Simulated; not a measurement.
The aim was a calculation of Cl$_{2}$Ga, charge +1, singlet, at a GFN2-xTB geometry (such geometries of metal compounds can be far from the true shape) with BLYP/pcseg-1.

The program was given this input:
Input:
```yaml
crystal:
  periodic: [false, false, false]
  atoms:
    - {symbol: Ga, position_ang: [0.00000000, 0.00000000, 0.00000000]}
    - {symbol: Cl, position_ang: [0.00000000, 0.00000000, 2.07019474]}
    - {symbol: Cl, position_ang: [-0.00000000, -0.00000000, -2.07019474]}
basis:
  gaussian:
    orbitals: pcseg-1.json
hamiltonian:
  xc: blyp
total_charge: 1.5
```
The basis file holds pcseg-1 in the JSON format of the Basis Set Exchange.

What the program printed (banner, timings and long lists left out):

```
Error: invalid value for `total_charge`: a molecule in open space takes a whole number
```

Question: What went wrong, and how is it mended?

Answer: The charge isn't a whole number. The program stops before any SCF cycle: `Error: invalid value for 'total_charge': a molecule in open space takes a whole number`. Mend: a whole number.
```diff
   xc: blyp
-total_charge: 1.5
+total_charge: 1
```
The mended run converges to -2844.87355 Eh.
